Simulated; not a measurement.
Values are calculated unless marked as measured or tabulated.
Xe I, 54 electrons, occupied as [Xe]. Code: a radial shooting solver on a logarithmic mesh with Libxc functionals. Model: scalar-relativistic Kohn-Sham, PBE, spin-unpolarised, spherical densities, finite nucleus; Fermi nuclear charge, rms radius 4.7859 fm.

X-ray form factor f0, the Fourier transform of the density (f0(0) = 54):

sin(theta)/lambda (1/angstrom),f0 (electrons)
0.05,52.921
0.1,50.143
0.15,46.621
0.2,43.125
0.25,39.994
0.3,37.263
0.4,32.664
0.5,28.779
0.6,25.471
0.8,20.617
1,17.572
1.25,14.857
1.5,12.463
2,8.534

Timing: the calculation behind this took 0.16 s of wall time on one thread (processor not recorded).
